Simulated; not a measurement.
All-electron atom: Pa11+ in [Hg].

Calculated with a radial shooting solver on a logarithmic mesh with Libxc functionals: scalar-relativistic Kohn-Sham, exchange-only LDA, spin-polarised, spherical densities, point nucleus.

Energy parts (hartree):
| part | energy |
|---|---|
| total | -27154.7079 |
| kinetic | 31836.3672 |
| electron-nucleus | -68213.7830 |
| Hartree | 9657.1270 |
| exchange | -434.4191 |

Orbitals (lengths in bohr, moments of r in powers of bohr; <r^-3> diverges for s and p1/2; r(max) is where P^2 peaks):
orbital  occ.  eigenvalue (hartree)       <r^4>    r(max)  <r^-3>
1s          2             -4157.355   2.072e-07  0.008280       -
2s          2             -778.7904  0.00002855   0.04911       -
2p          6             -650.2223  0.00002576   0.04185   45350
3s          2             -200.1636    0.001009    0.1389       -
3p          6             -164.3950    0.001195    0.1415   10950
3d         10             -132.8930   0.0009213    0.1155    1229
4s          2             -54.85293     0.02054    0.3095       -
4p          6             -43.16202     0.02843    0.3305    2866
4d         10             -31.24690     0.03585    0.3337   292.4
4f         14             -18.54839     0.04204    0.2902   64.97
5s          2             -16.44863      0.3681    0.6441       -
5p          6             -12.81136      0.5931    0.7148   685.3
5d         10              -8.91734       1.119    0.8068   58.50
6s          2              -6.68644       5.541     1.306       -

The highest occupied level is 6s at -181.95 eV. For comparison, the ionisation energy in NIST's Atomic Spectra Database is 187 eV (theoretical). In exact Kohn-Sham theory the highest level is minus the ionisation energy, but local and semilocal functionals leave it too shallow, through self-interaction and a potential that decays too fast; potentials with the right tail come closer.

Beside tabulated values, note that scalar-relativistic runs lack spin-orbit coupling.

The calculation behind this took 0.33 s (wall time) on one thread (processor not recorded).
